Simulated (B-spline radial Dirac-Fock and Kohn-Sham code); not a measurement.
**The free nobelium atom: differential elastic cross section for electrons at 107 eV**

Level of theory: relativistic (Dirac) partial waves in the static field of the Dirac-Fock atom with Furness-McCarthy exchange, without polarisation or absorption potentials; a B-spline atomic structure program. Below a few hundred eV the neglected polarisation potential matters, most of all at small angles.

```
θ (°)  dσ/dΩ (a₀²/sr)  Sherman function
    0             154             0.000
  0.5             153             0.000
    1             153             0.001
    2             149             0.002
    4             136             0.004
    8            96.7             0.009
   12            57.3             0.016
   16            29.6             0.025
   24            5.29             0.045
   32           0.317            -0.306
   45            1.01            -0.168
   60           0.449            -0.012
   75           0.128             0.315
   90           0.329            -0.138
  105           0.206            -0.554
  120            1.11            -0.047
  135           0.877             0.044
  150          0.0797            -0.038
  165            3.06            -0.023
  180            5.85             0.000
```

Question: What integrated cross sections go with this distribution?

Answer: The total elastic cross section is 29.7 a₀², the first transport cross section 9.58 a₀² and the second, weighted with (3/2) sin²θ, 7.51 a₀². The mean deflection is ⟨1 − cos θ⟩ = 0.323, and 16 % of the collisions scatter beyond 90°.

On this grid of angles the cross section has minima near 32°, 75°, 105°, 150°, from interference among the few low partial waves with large phase shifts.

Phase shifts modulo π (rad) for κ = −1 to −5: 0.183, 0.596, 0.823, 0.381, 1.249.

Values without a named source are computed, but for edge energies of neutral atoms, which are taken from tables.
